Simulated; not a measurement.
One composition, many first guesses: C2H4OSi, drawn as OC1=C[SiH2]1. Multiplicity 1 throughout.

Each start was first relaxed at a cheaper level, as named. Atoms are numbered as in the pre-relaxed start A:

```xyz
8

O      1.7204    -0.9355     0.1276
C      0.5558    -0.2931     0.0435
C      0.0598     0.9299     0.2459
Si    -1.2091    -0.2356    -0.3137
H      2.4025    -0.3195     0.4257
H      0.4199     1.8998     0.5650
H     -1.7308    -0.2326    -1.7043
H     -2.2184    -0.8133     0.6102
```
Charge 0, spin multiplicity 1.

Method: frozen-core MP2/def2-TZVP, restricted.

```csv
,start,first stationary point,final structure,point group,ΔE (kcal/mol)
A,"every atom displaced at random, sigma 0.10 A; pre-relaxed with PBE0/def2-TZVP",minimum,same bonds,Cs,45.0
B,positions of O1 and C3 exchanged; pre-relaxed with PBE0/def2-TZVP,minimum,C#C[SiH2]O,Cs,0.0
C,H5 moved onto C2; pre-relaxed with PBE0/def2-TZVP,minimum,O=C1C[SiH2]1,Cs,46.6
```

ΔE is the electronic energy of the final structure above the lowest one found. Bonds are judged by distance (1.2 times the sum of covalent radii, 1.32 for bridging hydrogen, 1.5 where pieces are held stiffly; atoms across a flat four-ring of two O, N, S or halogen bridges, and doubly bridged s-block atoms, are not joined). An optimiser finds the nearest stationary point, so a lower structure may exist.
